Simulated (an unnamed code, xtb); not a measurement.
PBE against PBE0 for GeH3(tBu) (SMILES C[C](C)(C)[GeH3]), multiplicity 1. Each level is taken at its own relaxed geometries (xtb for GFN2-xTB; the unnamed code for the rest; where no basis is named, def2-TZVP; DFT functionals carry a dispersion term only where D3 is named).

The structure compared is the lowest at PBE0 among those that both levels reach and that pass the checks made (modes over 15 cm⁻¹, clear bonding, no singlet with degenerate open orbitals and, where defined, T1 under 0.022 for singlets or 0.03 for open shells and <S²> within 0.1 of the pure value). Its geometry at PBE0:

```xyz
17

Ge     0.7727     1.6685     0.1491
C     -0.0573    -0.1239    -0.0111
C     -0.2974    -0.6855     1.3867
C      0.8855    -1.0392    -0.7858
C     -1.3829     0.0085    -0.7543
H      2.1171     1.5714     0.8980
H      1.0304     2.2664    -1.2487
H     -0.1564     2.6215     0.9279
H     -0.7572    -1.6794     1.3197
H      0.6349    -0.7929     1.9483
H     -0.9707    -0.0516     1.9704
H      1.8478    -1.1556    -0.2794
H      1.0794    -0.6643    -1.7947
H      0.4433    -2.0382    -0.8856
H     -1.2464     0.4099    -1.7624
H     -2.0835     0.6601    -0.2247
H     -1.8591    -0.9748    -0.8536
```
Charge 0, spin multiplicity 1.

```
quantity                               GFN2-xTB    PBE   PBE0  PBE − PBE0
-------------------------------------  --------  -----  -----  ----------
mean C–C bond (Å)                         1.525  1.535  1.525      +0.009
mean C–Ge bond (Å)                        2.005  2.001  1.982      +0.020
mean C–H bond (Å)                         1.090  1.102  1.095      +0.007
mean Ge–H bond (Å)                        1.499  1.552  1.542      +0.010
highest mode (cm⁻¹)                        3010   3031   3113         -82
harmonic zero-point energy (kcal/mol)     88.72  87.62  90.40       -2.78
```

The ab initio and DFT runs are restricted. Only some starts were tried; other isomers or loose complexes may lie lower. Modes are matched by rank, not by symmetry. 

PBE0 is itself an approximate functional, so these are differences between two approximations. Differences are taken before rounding.
The multiplicity was held at 1; other spin states were not compared, and one may lie lower.
Bonds are judged by distance (1.2 times the sum of covalent radii, 1.32 for bridging hydrogen, 1.5 where pieces are held stiffly; atoms across a flat four-ring of two O, N, S or halogen bridges, and doubly bridged s-block atoms, are not joined).
